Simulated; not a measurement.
C2H3FGeOS, SMILES `FC(=C=S)[O][GeH3]`. Charge 0, multiplicity 1. Correlated methods include outer-core shells of Ge, which these sets cover unevenly. Scalar relativity is left out up to krypton.

Cartesian coordinates in Å:
```
F -1.518 -0.956 1.005
C -0.952 0.212 0.652
C -0.841 1.172 1.544
S -0.731 2.336 2.568
O -0.571 0.292 -0.610
Ge 0.902 -0.617 -1.183
H 2.002 -0.356 -0.147
H 0.531 -2.100 -1.283
H 1.177 0.016 -2.547
```

**Question.** Give the diagnostics of a CCSD(T)/def2-TZVPP run (frozen core). (Estimate.)

**Answer.** Computed: T1 = 0.0154, largest single amplitude 0.030, largest double 0.113, (T) share of the correlation energy 4.3 %, 13 CCSD cycles. The RHF solution is unstable towards an unrestricted one. T1 lies under the customary mark of 0.02 for closed shells.
